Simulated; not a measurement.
The numbers below are computed, except where a source is named.
Minus the highest occupied eigenvalue as an estimate of the ionisation energy, Te to Te19+. The LB94 potential has the -1/r tail that LDA and GGA lack but no energy functional. Code: a radial shooting solver on a logarithmic mesh with Libxc functionals. Model: Dirac Kohn-Sham, LB94 model potential, spin-unpolarised, spherical densities, finite nucleus; open shells fill j = l - 1/2 first; Fermi nuclear charge, rms radius 4.7423 fm.

species	configuration	HOMO	-e(HOMO) (eV)	<r> (bohr)	IE, NIST (eV)	kind
Te	[Kr] 4d10 5s2 5p4	5p3/2	9.792	2.65	9.010	exp.
Te+	[Kr] 4d10 5s2 5p3	5p3/2	18.170	2.46	18.6	exp.
Te2+	[Kr] 4d10 5s2 5p2	5p1/2	28.696	2.24	27.84	exp.
Te3+	[Kr] 4d10 5s2 5p1	5p1/2	39.120	2.13	37.416	exp.
Te4+	[Kr] 4d10 5s2	5s1/2	61.627	1.83	59	exp.
Te5+	[Kr] 4d10 5s1	5s1/2	74.644	1.77	69	theory
Te6+	[Kr] 4d10	4d5/2	124.05	0.954	124.2	exp.
Te7+	[Kr] 4d9	4d5/2	146.27	0.931	143	theory
Te8+	[Kr] 4d8	4d5/2	169.39	0.909	167	theory
Te9+	[Kr] 4d7	4d5/2	193.36	0.890	191	theory
Te10+	[Kr] 4d6	4d5/2	218.15	0.871	215	theory
Te11+	[Kr] 4d5	4d5/2	243.72	0.854	245	theory
Te12+	[Kr] 4d4	4d3/2	272.13	0.830	272	theory
Te13+	[Kr] 4d3	4d3/2	299.42	0.815	299	theory
Te14+	[Kr] 4d2	4d3/2	327.44	0.800	328	theory
Te15+	[Kr] 4d1	4d3/2	356.21	0.786	354	theory
Te16+	[Kr]	4p3/2	462.02	0.743	461	theory
Te17+	[Ar] 3d10 4s2 4p5	4p3/2	493.13	0.734	491	theory
Te18+	[Ar] 3d10 4s2 4p4	4p3/2	524.80	0.725	522	theory
Te19+	[Ar] 3d10 4s2 4p3	4p3/2	557.01	0.716	555	theory

Reference values: NIST Atomic Spectra Database (exp. = measured, semi-emp. = semi-empirical, theory = theoretical value adopted there). Spin polarisation and multiplet splitting are left out.

Beside tabulated values, note that spin-unpolarised runs miss the spin-polarisation part of the exchange energy of open shells.

Cost: 20 timed runs behind this took 0.1 to 3.9 s of wall time each (median 0.12 s), on one thread (processor not recorded).
